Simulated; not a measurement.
Rf2+, configuration [Rn] 5f14 7s1 7p1 (not the ground configuration). Method: scalar-relativistic Kohn-Sham, PBE, spin-polarised, spherical densities, finite nucleus; open shells are filled with parallel spins first (spin-orbit coupling, left out, can overturn this in heavy ions); Fermi nuclear charge, rms radius 5.95 fm (estimated from 0.836 A^(1/3) + 0.57 fm); computed with a radial shooting solver on a logarithmic mesh with Libxc functionals.

Unscreened Slater integrals over Kohn-Sham orbitals (eV). They are taken over the spin-up orbitals.

\begin{tabular}{lr}
integral & value \\ \hline
F0(7p,7p) & 6.7179 \\
F2(7p,7p) & 3.7422 \\
F0(7p,7s) & 7.4541 \\
G1(7p,7s) & 4.1195 \\
F0(7p,5f) & 8.6665 \\
F2(7p,5f) & 1.4283 \\
G2(7p,5f) & 0.37782 \\
G4(7p,5f) & 0.33798 \\
F0(7p,6p) & 8.3601 \\
F2(7p,6p) & 2.1765 \\
G0(7p,6p) & 0.39578 \\
G2(7p,6p) & 0.55474 \\
F0(7s,7s) & 8.7272 \\
F0(7s,5f) & 11.016 \\
G3(7s,5f) & 0.58057 \\
F0(7s,6p) & 10.516 \\
G1(7s,6p) & 1.2484 \\
F0(5f,5f) & 26.436 \\
F2(5f,5f) & 13.188 \\
F4(5f,5f) & 8.6553 \\
F6(5f,5f) & 6.3750 \\
F0(5f,6p) & 19.673 \\
F2(5f,6p) & 8.2506 \\
G2(5f,6p) & 4.8352 \\
G4(5f,6p) & 3.6506 \\
F0(6p,6p) & 17.013 \\
F2(6p,6p) & 9.3156 \\
\end{tabular}

Derived for the open shells (J is the average intra-shell exchange parameter used in DFT+U). 7p: J = F2/5 = 0.7484 eV.

Cost: the calculation behind this took 0.52 s of wall time on one thread (processor not recorded).
